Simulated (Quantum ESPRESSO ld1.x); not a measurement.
Fm XXIX, configuration [Xe] 4f14 5d4. Method: Dirac Kohn-Sham, PBEsol, spin-unpolarised, spherical densities, point nucleus; open shells are shared between the two j in proportion to 2j + 1; computed with ld1.x of Quantum ESPRESSO 7.5.

Normalised radial functions P(r) = r R(r) (large component), r in bohr:

| r | 5s1/2 |
|---|---|
| 0.001526 | 0.2651 |
| 0.002313 | 0.3146 |
| 0.003506 | 0.3484 |
| 0.005315 | 0.3402 |
| 0.008057 | 0.2514 |
| 0.01221 | 0.0464 |
| 0.01852 | -0.2574 |
| 0.02829 | -0.5038 |
| 0.04289 | -0.3613 |
| 0.06501 | 0.2916 |
| 0.09855 | 0.7216 |
| 0.1494 | -0.1221 |
| 0.2265 | -1.0202 |
| 0.3433 | 0.3049 |
| 0.5204 | 1.6774 |
| 0.7889 | 0.8587 |
| 1.196 | 0.0934 |
| 1.827 | 0.0012 |
| 2.77 | 0.0000 |

5s1/2: eigenvalue -1142.8 eV, 4 radial nodes at r = 0.0131, 0.0553, 0.144, 0.323 bohr, <r> = 0.543 bohr, 90 % of the charge inside 0.759 bohr.

Time and hardware: the calculation behind this took 0.74 s on one thread (processor not recorded).
